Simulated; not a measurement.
`C=CCN[SiH3]` and `C=CC` differ in one atom or group.

PBE0-D4/def2-TZVP geometries, multiplicity 1. Each molecule was computed in one conformer, which needn't be the lowest.

```
                                                                                  property  `C=CCN[SiH3]`
                                                     LUMO energy (ωB97M-V/def2-TZVPP) / eV           1.91
                                                     HOMO energy (ωB97M-V/def2-TZVPP) / eV          -9.14
                                                       HOMO energy (B3LYP/def2-TZVPP) / eV          -6.62
                                          size of the dipole moment (B3LYP/def2-TZVPP) / D           0.97
                                            size of the dipole moment (PBE/def2-TZVPP) / D           0.95
ideal-gas entropy at 298 K and 1 bar (rigid rotor, harmonic PBE0-D4/def2-TZVP) / J/(mol·K)            354
```

Q: Give the same properties after the change, and the shifts. (An estimate is asked.)

A: Computed: 
```csv
property,`C=CC`,shift
LUMO energy (ωB97M-V/def2-TZVPP) / eV,2.57,0.66
HOMO energy (ωB97M-V/def2-TZVPP) / eV,-9.64,-0.50
HOMO energy (B3LYP/def2-TZVPP) / eV,-7.15,-0.53
size of the dipole moment (B3LYP/def2-TZVPP) / D,0.42,-0.55
size of the dipole moment (PBE/def2-TZVPP) / D,0.44,-0.51
"ideal-gas entropy at 298 K and 1 bar (rigid rotor, harmonic PBE0-D4/def2-TZVP) / J/(mol·K)",264,-90
```

With PBE0 the HOMO falls by 0.53 eV and the LUMO rises by 0.43 eV, so the gap widens by about 0.96 eV. PBE moves the HOMO by -0.71 eV and ωB97M-V by -0.50 eV. The zero-point energy changes by -86.6 kJ/mol with -15 modes. Dipoles are sizes alone; their direction can turn. Modes under 60 cm⁻¹, often nearly free rotors, make the harmonic entropy too high.

B3LYP here is the variant with VWN-RPA as its local correlation; programs differ in this.

Positive LUMOs are unbound, so they and the gaps depend on the basis.

Wall times of runs on species here (9 to 14 atoms): PBE0-D4/def2-TZVPP single point (2 runs), 1.2 to 4.2 s each; B97M-V/def2-TZVPP single point (2 runs), 3.1 to 13 s each; wB97M-V/def2-TZVPP single point (2 runs), 3.3 to 16 s each; PBE0-D4/def2-TZVP relaxation (2 runs), 17 to 67 s each; PBE0-D4/def2-TZVP vibrational analysis (2 runs), 38 s to 4.2 min each. They ran on 2 to 4 threads (processor not recorded). The program was a development build.
